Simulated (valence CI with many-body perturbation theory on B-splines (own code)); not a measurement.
# E1 transitions of Hs¹⁰³⁺

Method: relativistic CI+MBPT: three valence electrons over a frozen Dirac-Fock core [He], a basis of 11 s, 11 p, 10 d, 8 f, 5 g, 2 h functions for each j, with the one-electron correlation potential Σ1, the two-electron term Σ2, the three-electron term Σ3, Breit, model QED; selected CI, second order for the rest, scaled by the run's own slope (own B-spline code, finite nucleus).

No measured spectrum was set against this ion. As an estimate, large intervals hold to a few tenths of a per cent, small ones and those within an open d or f shell to about a per cent.

Lines 51 to 100 of 589 in falling wavelength, among levels below 43376 eV, chosen from the strongest by gf and those to the six lowest levels. Wavelengths and rates use the calculated energies. Electric multipoles are in the length gauge with retardation, E1 and E2 with the static RPA response of the core. Weak lines are less certain than strong ones. Lines between different terms over intervals too small for the method are left out, as are lines whose strength nearly cancels. The highest levels of a list are the least certain.

Levels are named by their leading jj configuration (3d3/2^4 stands for four electrons in 3d with j = 3/2), which in mixed levels can hold well under half, so a name can repeat and another be missing. Letters in brackets count levels of one name in rising energy.

```
λ vac (Å)                          Upper                          Lower   A (s⁻¹)  log gf  Branch %
    21.26         (2s 2p1/2 5d3/2) J=1/2     (2s 2p1/2 5p1/2) J=1/2 [b]  5.76e+12   -0.11       0.2
    21.08             (2s^2 5d3/2) J=3/2             (2s^2 5p1/2) J=1/2  6.74e+12    0.25       0.3
    21.07          (2p1/2^2 5d3/2) J=3/2          (2p1/2^2 5p1/2) J=1/2  6.59e+12    0.24       0.9
    21.06     (2s 2p1/2 5d3/2) J=3/2 [a]     (2s 2p1/2 5p1/2) J=1/2 [a]  6.65e+12    0.25       0.5
    21.05         (2s 2p1/2 5d3/2) J=5/2         (2s 2p1/2 5p1/2) J=3/2  6.46e+12    0.41       0.9
    20.94     (2s 2p1/2 5d3/2) J=3/2 [b]         (2s 2p1/2 5p1/2) J=3/2  2.94e+12   -0.11       0.1
    20.86     (2s 2p1/2 5p3/2) J=3/2 [b]        (2s 2p1/2 5s) J=1/2 [b]  4.07e+12    0.03       0.7
    20.80         (2s 2p1/2 5p3/2) J=1/2        (2s 2p1/2 5s) J=1/2 [b]  6.54e+12   -0.07       0.9
    20.68          (2p1/2^2 5p3/2) J=3/2             (2p1/2^2 5s) J=1/2  7.24e+12    0.27       1.2
    20.67     (2s 2p1/2 5p3/2) J=3/2 [a]        (2s 2p1/2 5s) J=1/2 [a]  7.45e+12    0.28       2.0
    20.64             (2s^2 5p3/2) J=3/2                (2s^2 5s) J=1/2  7.55e+12    0.29       3.9
    20.61         (2s 2p1/2 5p3/2) J=5/2            (2s 2p1/2 5s) J=3/2  7.53e+12    0.46       4.0
    20.59     (2s 2p1/2 5p3/2) J=3/2 [b]            (2s 2p1/2 5s) J=3/2  3.38e+12   -0.07       0.6
    18.78          (2p1/2^2 2p3/2) J=3/2         (2s 2p1/2 2p3/2) J=5/2  1.49e+11   -1.50       0.0
    18.73  (2p1/2 2p3/2 3d5/2) J=5/2 [b]  (2p1/2 2p3/2 3p3/2) J=3/2 [b]  7.43e+11   -0.63       0.0
    18.69  (2p1/2 2p3/2 3d5/2) J=7/2 [b]  (2p1/2 2p3/2 3p3/2) J=5/2 [b]  8.36e+11   -0.46       0.0
    18.56          (2p1/2^2 3d5/2) J=5/2          (2p1/2^2 3p3/2) J=3/2  1.03e+12   -0.50       0.0
    18.52     (2s 2p3/2 3d5/2) J=7/2 [a]     (2s 2p3/2 3p3/2) J=5/2 [a]  8.74e+11   -0.44       0.0
    18.50         (2s 2p1/2 3d5/2) J=7/2         (2s 2p1/2 3p3/2) J=5/2  1.08e+12   -0.35       0.0
    18.50     (2s 2p1/2 3d5/2) J=5/2 [a]     (2s 2p1/2 3p3/2) J=3/2 [a]  1.09e+12   -0.47       0.0
    18.44  (2p1/2 2p3/2 3d5/2) J=7/2 [a]  (2p1/2 2p3/2 3p3/2) J=5/2 [a]  1.11e+12   -0.35       0.1
    18.43     (2s 2p3/2 3d5/2) J=3/2 [b]     (2s 2p3/2 3p3/2) J=1/2 [b]  7.86e+11   -0.80       0.0
    18.41     (2s 2p3/2 3d5/2) J=5/2 [b]     (2s 2p3/2 3p3/2) J=3/2 [b]  9.60e+11   -0.53       0.0
    18.38     (2s 2p1/2 3d5/2) J=5/2 [b]     (2s 2p1/2 3p3/2) J=3/2 [b]  9.51e+11   -0.54       0.0
    18.34      (2p1/2 2p3/2 3d5/2) J=9/2      (2p1/2 2p3/2 3p3/2) J=7/2  1.11e+12   -0.25       0.1
    18.32         (2s 2p3/2 3d5/2) J=9/2         (2s 2p3/2 3p3/2) J=7/2  1.14e+12   -0.24      13.1
    18.28         (2s 2p1/2 3d5/2) J=3/2         (2s 2p1/2 3p3/2) J=1/2  9.28e+11   -0.73       0.0
    18.23             (2s^2 3d5/2) J=5/2             (2s^2 3p3/2) J=3/2  1.18e+12   -0.45       0.0
    18.16     (2s 2p3/2 3d5/2) J=7/2 [b]     (2s 2p3/2 3p3/2) J=5/2 [b]  1.19e+12   -0.33       0.0
    17.93  (2p1/2 2p3/2 3d5/2) J=5/2 [a]  (2p1/2 2p3/2 3p3/2) J=3/2 [a]  7.69e+11   -0.65       0.0
    17.80     (2s 2p3/2 3d5/2) J=5/2 [a]     (2s 2p3/2 3p3/2) J=3/2 [a]  7.16e+11   -0.69       0.0
    10.69     (2s 2p1/2 4d3/2) J=3/2 [b]     (2s 2p1/2 4p1/2) J=1/2 [b]  1.05e+13   -0.14       0.3
    10.66         (2s 2p1/2 4d3/2) J=1/2     (2s 2p1/2 4p1/2) J=1/2 [b]  1.60e+13   -0.26       0.3
    10.55             (2s^2 4d3/2) J=3/2             (2s^2 4p1/2) J=1/2  1.95e+13    0.11       0.5
    10.54          (2p1/2^2 4d3/2) J=3/2          (2p1/2^2 4p1/2) J=1/2  1.96e+13    0.12       1.7
    10.52     (2s 2p1/2 4d3/2) J=3/2 [a]     (2s 2p1/2 4p1/2) J=1/2 [a]  1.92e+13    0.10       0.9
    10.51         (2s 2p1/2 4d3/2) J=5/2         (2s 2p1/2 4p1/2) J=3/2  1.96e+13    0.29       1.9
    10.45     (2s 2p1/2 4p3/2) J=3/2 [b]        (2s 2p1/2 4s) J=1/2 [b]  1.26e+13   -0.08       1.4
    10.45     (2s 2p1/2 4d3/2) J=3/2 [b]         (2s 2p1/2 4p1/2) J=3/2  8.89e+12   -0.24       0.2
    10.44         (2s 2p1/2 4p3/2) J=1/2        (2s 2p1/2 4s) J=1/2 [b]  1.96e+13   -0.19       1.6
    10.43          (2p1/2^2 4p3/2) J=3/2         (2p1/2 2p3/2 3s) J=1/2  1.06e+13   -0.16       1.1
    10.34     (2s 2p1/2 4p3/2) J=3/2 [a]        (2s 2p1/2 4s) J=1/2 [a]  2.28e+13    0.16       4.4
    10.33             (2s^2 4p3/2) J=3/2                (2s^2 4s) J=1/2  2.34e+13    0.18       9.7
    10.33          (2p1/2^2 4p3/2) J=3/2             (2p1/2^2 4s) J=1/2  1.24e+13   -0.10       1.3
    10.31         (2s 2p1/2 4p3/2) J=5/2            (2s 2p1/2 4s) J=3/2  2.30e+13    0.34       8.8
    10.30     (2s 2p1/2 4p3/2) J=3/2 [b]            (2s 2p1/2 4s) J=3/2  1.04e+13   -0.18       1.1
    4.465     (2s 2p1/2 3d3/2) J=3/2 [b]     (2s 2p1/2 3p1/2) J=1/2 [b]  3.46e+13   -0.38       0.3
    4.463  (2p1/2 2p3/2 3d3/2) J=5/2 [b]  (2p1/2 2p3/2 3p1/2) J=3/2 [b]  3.85e+13   -0.16       0.3
    4.454  (2p1/2 2p3/2 3d3/2) J=3/2 [b]  (2p1/2 2p3/2 3p1/2) J=3/2 [b]  3.58e+13   -0.37       0.3
    4.454         (2s 2p1/2 3d3/2) J=1/2     (2s 2p1/2 3p1/2) J=1/2 [b]  4.74e+13   -0.55       0.4
```

Run time: the run behind this took 88 s of wall time on one thread of Arm Neoverse V1. The host was shared, so the time is rough.
